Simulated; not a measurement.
Ionisation ladder of xenon, from Xe22+ to Xe43+. Each ion is in the ground configuration listed by NIST, and IE = E(next ion) - E(this ion). Method: Dirac Kohn-Sham, relativistic LDA (MacDonald-Vosko exchange, VWN5 correlation), spin-unpolarised, spherical densities, finite nucleus; open shells fill j = l - 1/2 first; Fermi nuclear charge, rms radius 4.7859 fm; computed with a radial shooting solver on a logarithmic mesh with Libxc functionals.

species      configuration  E (hartree)  IE, Delta-SCF (eV)  <r> HOMO (bohr)  IE, NIST (eV)       kind  error (eV)
Xe22+    [Ar] 3d10 4s2 4p2  -7217.88847              703.13            0.648            700     theory        +3.1
Xe23+    [Ar] 3d10 4s2 4p1  -7192.04874              738.25            0.642            736     theory        +2.3
Xe24+        [Ar] 3d10 4s2  -7164.91837              824.53            0.631            818     theory        +6.5
Xe25+        [Ar] 3d10 4s1  -7134.61733              859.27            0.625          857.0  semi-emp.        +2.3
Xe26+            [Ar] 3d10  -7103.03991              1493.1            0.273           1493     theory        +0.1
Xe27+             [Ar] 3d9  -7048.17117              1574.6            0.270           1571     theory        +3.6
Xe28+             [Ar] 3d8  -6990.30619              1657.7            0.267           1653     theory        +4.7
Xe29+             [Ar] 3d7  -6929.38806              1742.3            0.263           1742     theory        +0.3
Xe30+             [Ar] 3d6  -6865.36056              1828.4            0.260           1826     theory        +2.4
Xe31+             [Ar] 3d5  -6798.16818              1916.0            0.257           1919     theory        -3.0
Xe32+             [Ar] 3d4  -6727.75622              2022.0            0.251           2023     theory        -1.0
Xe33+             [Ar] 3d3  -6653.44732              2113.5            0.248           2113     theory        +0.5
Xe34+             [Ar] 3d2  -6575.77696              2206.4            0.246           2209     theory        -2.6
Xe35+             [Ar] 3d1  -6494.69224              2300.7            0.243           2300     theory        +0.7
Xe36+                 [Ar]  -6410.14159              2556.8            0.276           2556     theory        +0.8
Xe37+         [Ne] 3s2 3p5  -6316.17979              2640.8            0.274           2637     theory        +3.8
Xe38+         [Ne] 3s2 3p4  -6219.13361              2725.3            0.272           2726     theory        -0.7
Xe39+         [Ne] 3s2 3p3  -6118.98060              2810.4            0.270           2811     theory        -0.6
Xe40+         [Ne] 3s2 3p2  -6015.70172              2981.0            0.260           2975     theory        +6.0
Xe41+         [Ne] 3s2 3p1  -5906.15221              3069.4            0.258           3068     theory        +1.4
Xe42+             [Ne] 3s2  -5793.35420              3250.5            0.271           3243     theory        +7.5
Xe43+             [Ne] 3s1  -5673.90015              3329.9            0.269         3333.8  semi-emp.        -3.9

Reference values: NIST Atomic Spectra Database (exp. = measured, semi-emp. = semi-empirical, theory = theoretical value adopted there). The ionisation energy per charge of the ion left behind rises most, in proportion, at Xe26+ ([Ar] 3d10), from 33.049 to 55.298 eV. Spin polarisation and multiplet splitting are left out, so open shells lie too high by an amount that depends on their filling.

Beside tabulated values, note that spin-unpolarised runs miss the spin-polarisation part of the exchange energy of open shells.

Timing: 23 timed runs behind this took 0.05 to 0.13 s of wall time each (median 0.1 s), on one thread (processor not recorded).
